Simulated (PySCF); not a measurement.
At+ (astatine, charge +1) across methods

[Xe] 4f14 5d10 6s2 6p4, high-spin 3P determinant. All numbers are calculated (PySCF 2.14, a scalar-relativistic core potential, in aug-cc-pwCVDZ-PP with ECP60MDF (6s5p4d1f, 48 functions)).

| method | E (hartree) | mean ε 6s β (eV) | mean ε 6p α (eV) | mean ε 6p β (eV) | Σ⟨r²⟩ (bohr²) | ⟨S²⟩ |
| --- | --- | --- | --- | --- | --- | --- |
| PBE | -262.1184 | -27.022 | -15.111 | -13.680 | 57.67 | 2.001 |
| PBEsol | -261.8750 | -27.116 | -15.135 | -13.688 | 57.59 | 2.001 |
| MN15 | -261.5664 | -29.821 | -17.028 | -15.392 | 57.50 | 2.002 |
| r2SCAN | -262.2155 | -27.203 | -15.565 | -13.932 | 57.54 | 2.003 |
| HSE06 | -262.1021 | -28.025 | -15.933 | -14.409 | 57.66 | 2.002 |
| UHF | -261.02334 | -31.317 | -19.331 | -17.176 | 58.11 | 2.006 |
| PBE0 | -262.1070 | -28.421 | -16.376 | -14.805 | 57.56 | 2.002 |
| LDA | -261.7720 | -27.491 | -15.234 | -13.894 | 57.68 | 2.001 |
| BP86 | -262.2567 | -27.214 | -15.215 | -13.853 | 57.63 | 2.001 |

Energies and moments cover only the electrons outside the core potential. Spin-orbit coupling is strong in this species (close to jj coupling), so the high-spin LS determinant is a model state, not a physical level.
